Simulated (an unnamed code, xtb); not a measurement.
Final energies of C2H10Ge2 (drawn as [GeH3][CH2][CH2][GeH3]), multiplicity 1 in kcal/mol relative to the start "positions of Ge1 and C3 exchanged", each level at its own relaxed geometry (xtb for GFN2-xTB, else the unnamed code in def2-TZVP; the unnamed code runs restricted). A star marks a level that ends at another structure (bonds, symmetry or shape) than PBE0. These are local relaxations, not a global search.

The structure taken as zero, at PBE0/def2-TZVP:

```xyz
14

Ge    -0.2943    -0.4429     0.7154
C      0.8237     0.2919    -0.7263
C      2.2677    -0.1870    -0.6660
Ge    -2.5865     0.3420     0.5864
H      2.8621     0.2387    -1.4796
H      2.3332    -1.2750    -0.7472
H      2.7464     0.0996     0.2739
H      0.7726     1.3822    -0.6608
H      0.3613     0.0137    -1.6773
H     -0.2803    -1.9849     0.6397
H      0.3033    -0.0435     2.0818
H     -2.6428     1.8770     0.6898
H     -3.4396    -0.2462     1.7233
H     -3.2267    -0.0656    -0.7532
```
Charge 0, spin multiplicity 1.

Some of these ends are very flat (a mode under 20 cm⁻¹), so their symmetry is not resolved and earns no star.

```tsv
start	ends at PBE0 as	GFN2-xTB	PBE	PBE0
all coordinates scaled by 0.85	same bonds (C2h)	12.5	13.8	___
H8 moved onto C3	C[CH]([GeH3])[GeH3] (Cs)	38.8*	13.7	___
positions of Ge1 and C3 exchanged	C[CH2][GeH2][GeH3] (Cs)	0.0	0.0	0.0
```

Task: Estimate the withheld PBE0 energies.

Result: 
- all coordinates scaled by 0.85, PBE0: 13.6
- H8 moved onto C3, PBE0: 13.3

* H8 moved onto C3, GFN2-xTB: complex of C2H6Ge + GeH4 (closest contact H···H 3.0 Å), C=[CH][GeH3].[GeH4] (C1).

H8 moved onto C3 at PBE0: The multiplicity was held at 1; the end, 1,1-digermylethane, is a saturated closed-shell molecule.
